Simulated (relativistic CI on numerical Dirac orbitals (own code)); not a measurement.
## Electric-dipole lines of Pa XXXIX

Calculated at this level of theory: Dirac-Coulomb-Breit CI, separate exchange-only KLI orbitals for each configuration, model QED, unscaled Slater integrals (own radial code, finite nucleus).

CI space (outside the closed core [Ar] 3d10): 4s²4p⁶4d¹⁰4f⁷, 4s²4p⁶4d⁹4f⁸, 4s²4p⁶4d¹⁰4f⁶5s, 4s²4p⁶4d¹⁰4f⁶5p, 4s²4p⁶4d¹⁰4f⁵5s², 4s²4p⁵4d¹⁰4f⁸, 4s4p⁶4d¹⁰4f⁸, 4s²4p⁶4d¹⁰4f⁶6s, 4p⁶4d¹⁰4f⁹. Levels of other configurations are missing.

```csv
λ vac (Å),Lower,Upper,A (s⁻¹),E lower (cm⁻¹),E upper (cm⁻¹)
40.215,4s²4p⁶4d¹⁰4f⁷ ⁶P°7/2 [1],4s²4p⁶4d¹⁰4f⁶5s ⁴H9/2 [367],3.67e+06,0,2486648
41.240,4s²4p⁶4d¹⁰4f⁷ ⁸S°7/2 [2],4s²4p⁶4d¹⁰4f⁶5s ⁴H9/2 [367],3.29e+06,61808,2486648
41.545,4s²4p⁶4d¹⁰4f⁷ ⁴K°17/2 [5],4s²4p⁶4d⁹4f⁸ ⁸H17/2 [399],2.47e+08,121931,2528983
42.023,4s²4p⁶4d¹⁰4f⁷ ⁶I°15/2 [11],4s²4p⁶4d⁹4f⁸ ⁸H17/2 [400],3.19e+08,151466,2531104
42.061,4s²4p⁶4d¹⁰4f⁷ ⁶I°15/2 [11],4s²4p⁶4d⁹4f⁸ ⁸H17/2 [399],2.80e+08,151466,2528983
42.670,4s²4p⁶4d¹⁰4f⁷ ⁶I°15/2 [11],4s²4p⁶4d¹⁰4f⁶5s ⁴L17/2 [373],4.43e+06,151466,2495059
42.763,4s²4p⁶4d¹⁰4f⁷ ⁶I°17/2 [19],4s²4p⁶4d⁹4f⁸ ⁸H17/2 [400],2.20e+07,192628,2531104
43.193,4s²4p⁶4d¹⁰4f⁷ ⁶I°15/2 [28],4s²4p⁶4d⁹4f⁸ ⁸H17/2 [400],4.01e+08,215920,2531104
43.233,4s²4p⁶4d¹⁰4f⁷ ⁶I°15/2 [28],4s²4p⁶4d⁹4f⁸ ⁸H17/2 [399],3.52e+08,215920,2528983
43.644,4s²4p⁶4d¹⁰4f⁷ ⁴L°15/2 [37],4s²4p⁶4d⁹4f⁸ ⁸H17/2 [400],3.83e+07,239862,2531104
43.685,4s²4p⁶4d¹⁰4f⁷ ⁴L°15/2 [37],4s²4p⁶4d⁹4f⁸ ⁸H17/2 [399],4.03e+07,239862,2528983
44.002,4s²4p⁶4d¹⁰4f⁷ ²K°15/2 [46],4s²4p⁶4d⁹4f⁸ ⁸H17/2 [400],6.01e+07,258502,2531104
44.037,4s²4p⁶4d¹⁰4f⁷ ⁴I°15/2 [48],4s²4p⁶4d⁹4f⁸ ⁸H17/2 [400],2.86e+07,260272,2531104
44.078,4s²4p⁶4d¹⁰4f⁷ ⁴I°15/2 [48],4s²4p⁶4d⁹4f⁸ ⁸H17/2 [399],2.55e+07,260272,2528983
44.342,4s²4p⁶4d¹⁰4f⁷ ⁴L°15/2 [37],4s²4p⁶4d¹⁰4f⁶5s ⁴L17/2 [373],5.55e+06,239862,2495059
44.811,4s²4p⁶4d¹⁰4f⁷ ⁶G°11/2 [14],4s²4p⁶4d¹⁰4f⁶5s ⁶F9/2 [341],2.14e+07,173225,2404811
45.838,4s²4p⁶4d¹⁰4f⁷ ⁶H°13/2 [16],4s²4p⁶4d¹⁰4f⁶5s ⁴K11/2 [335],6.67e+06,187417,2368991
46.573,4s²4p⁶4d¹⁰4f⁷ ⁶I°15/2 [28],4s²4p⁶4d¹⁰4f⁶5s ⁶G13/2 [334],7.43e+06,215920,2363109
47.250,4s²4p⁶4d¹⁰4f⁷ ⁴I°15/2 [160],4s²4p⁶4d⁹4f⁸ ⁸H17/2 [399],1.97e+07,412596,2528983
47.508,4s²4p⁶4d¹⁰4f⁷ ⁶P°3/2 [7],4s²4p⁶4d¹⁰4f⁶5s ⁶D1/2 [328],1.74e+07,132787,2237716
```

Terms are leading LS components. Brackets give the number of a level in order of energy, since labels repeat. The list gives strong lines, with weight on those to low levels, without lines whose two gauges differ by over a factor of 2.5, among the lowest 400 of 8566 levels, so that lines to higher ones, which can be the strongest, are missing. Levels whose partners in the same complex of configurations lie outside the list can be far off, and so can their lines. Rates are taken at the computed energies, electric ones in the length gauge.

At this charge energies of transitions that change n are usually good to better than 1 %, and those within a shell (Δn = 0) to a few per cent. Terms inside the open d or f shell come out 10 to 20 % too wide with unscaled integrals.

LS names give the leading component of a level, which can be under half, so a name can repeat, a term be missing and a line seem to break the LS rules.

Run time: the run behind this needed 16 s of wall time on one thread (processor not recorded).
